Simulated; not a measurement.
Program: an electronic-structure code. Geometries: PBE0-D4/def2-TZVP. ΔE: electronic, gas phase. CBS: MP2 limit from def2 TZ/QZ plus the TZ coupled-cluster correction, frozen cores. DFT in def2-TZVPP. For Se outer-core shells are correlated without core-valence functions, which leaves a few kJ/mol of doubt a bond. Scalar relativity is left out up to krypton. One conformer a species, not always the lowest.

Reaction (ligand exchange at a B–Se bond): `B[Se]C=O` + silanol → `BO[SiH3]` + `O=C[SeH]`

`B[Se]C=O`:

```xyz
7

B     1.137    0.119   -0.852
Se    0.536    0.931    0.756
C    -1.137   -0.078    0.907
O    -1.915    0.067    1.788
H     2.176    0.472   -1.309
H     0.456   -0.721   -1.358
H    -1.252   -0.790    0.067
```

`O[SiH3]`:

Z-matrix (Å, degrees):
```
Si
O 1 1.648
H 1 1.489 2 111.7
H 1 1.489 2 111.7 3 120.9
H 1 1.481 2 105.9 3 -119.6
H 2 0.957 1 117.9 3 -60.5
```

`BO[SiH3]`:

```xyz
8

B    -0.794    0.687    1.158
O     0.134   -0.178    0.706
Si    0.646   -0.567   -0.822
H    -1.428    1.352    0.380
H    -0.961    0.765    2.343
H    -0.106    0.224   -1.830
H     0.414   -2.016   -1.026
H     2.095   -0.268   -0.908
```

`O=C[SeH]`:

Cartesian coordinates in Å:
```
O -0.254 1.679 0.528
C -0.277 0.521 0.260
Se 1.164 -0.373 -0.655
H -1.118 -0.152 0.504
H 0.485 -1.675 -0.638
```

```tsv
level	ΔE (kJ/mol)	difference from CCSD(T)/CBS
LDA (SPW92)	-44.9	-1.8
B97M-V	-50.0	-6.9
ωB97X-V	-51.2	-8.1
B2PLYP	-51.5	-8.4
revPBE	-41.8	1.3
r2SCAN	-46.2	-3.1
PBE0	-43.7	-0.6
r2SCAN0	-46.8	-3.7
CAM-B3LYP	-59.4	-16.3
LC-ωPBE	-49.5	-6.4
MP2/def2-SVP	-63.9	-20.8
HF/def2-TZVPP	-66.6	-23.5
MP2/def2-TZVPP	-42.2	0.9
CCSD/def2-TZVPP	-49.0	-5.9
MP2/def2-QZVPP	-41.4	1.7
SCS-MP2/def2-QZVPP	-48.0	-4.9
CCSD(T)/CBS	-43.1	0
```

Largest T1 diagnostic among the species: 0.016.

From BLYP to BHLYP (50 % exact exchange), in def2-TZVPP and without D4, ΔE moves by −3.7 kJ/mol. Leaving LDA and LC-ωPBE aside and taking each functional with its dispersion term where it has one, the values, not all of them listed here, spread over 18.1 kJ/mol, from CAM-B3LYP-D4 to revPBE-D4. At CCSD(T), def2-SVP lies −23.2 kJ/mol from the extrapolated value and def2-TZVPP −2.4 kJ/mol.

CCSD(T)/CBS has its own doubt, a few kJ/mol and more with outer-core shells, so smaller differences from it don't rank the levels.

Wall-clock times of runs on species here (5 to 8 atoms): revPBE-D4/def2-TZVPP single point (4 runs), 0.8 to 2.9 s each; CCSD(T)/def2-SVP single point (4 runs), 0.4 to 6.5 s each; B3LYP-D4/def2-TZVPP single point (4 runs), 1.2 to 5 s each; wB97X-V/def2-TZVPP single point (4 runs), 2.8 to 11 s each; PBE0-D4/def2-TZVP relaxation (4 runs), 6 to 52 s each; PBE0-D4/def2-TZVP vibrational analysis (4 runs), 22 s to 2.1 min each. They ran on 2 to 4 threads of various Arm Neoverse processors (where recorded). Some hosts were shared with other jobs. The program was a development build.
